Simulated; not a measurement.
Pb V, configuration [Xe] 4f14 5d10.

Method: scalar-relativistic Kohn-Sham, PBE, spin-unpolarised, spherical densities, finite nucleus; Fermi nuclear charge, rms radius 5.5012 fm; computed with a radial shooting solver on a logarithmic mesh with Libxc functionals.

Energy parts (eV):
part                       energy
total                  -567971.42
kinetic                 641489.58
electron-nucleus      -1414444.16
Hartree                 215464.33
exchange-correlation    -10481.17

Orbitals (lengths in bohr, moments of r in powers of bohr):
| orbital | occ. | eigenvalue (eV) | <r^4> | <1/r> |
|---|---|---|---|---|
| 1s | 2 | -88115.96 | 3.537e-07 | 101.3 |
| 2s | 2 | -15796.05 | 0.00005104 | 23.79 |
| 2p | 6 | -13561.16 | 0.00004235 | 20.91 |
| 3s | 2 | -3823.539 | 0.001831 | 8.818 |
| 3p | 6 | -3182.312 | 0.002043 | 7.979 |
| 3d | 10 | -2526.674 | 0.001568 | 7.488 |
| 4s | 2 | -897.7125 | 0.03996 | 3.798 |
| 4p | 6 | -687.4511 | 0.05368 | 3.414 |
| 4d | 10 | -443.5872 | 0.07220 | 3.070 |
| 5s | 2 | -185.3273 | 0.9548 | 1.597 |
| 4f | 14 | -174.3629 | 0.1188 | 2.676 |
| 5p | 6 | -127.0624 | 1.691 | 1.368 |
| 5d | 10 | -61.6704 | 5.372 | 1.035 |
| 6s | 0 | -48.0002 | 29.61 | 0.6340 |
| 6p | 0 | -35.5248 | 61.65 | 0.5210 |

The highest occupied level is 5d at -61.670 eV. The density falls to 0.001 e/bohr^3 at r = 3.00 bohr. Summed over all electrons, <r^2> = 33.95 bohr^2, which gives a Langevin (diamagnetic) susceptibility term of -26.9 x 10^-6 cm^3/mol. For comparison, the ionisation energy in NIST's Atomic Spectra Database is 68.8 eV (semi-empirical). In exact Kohn-Sham theory the highest level is minus the ionisation energy, but local and semilocal functionals leave it too shallow, through self-interaction and a potential that decays too fast; potentials with the right tail come closer.

Beside tabulated values, note that scalar-relativistic runs lack spin-orbit coupling.

Time and hardware: the run behind this took 0.13 s (wall time) on one thread (processor not recorded).
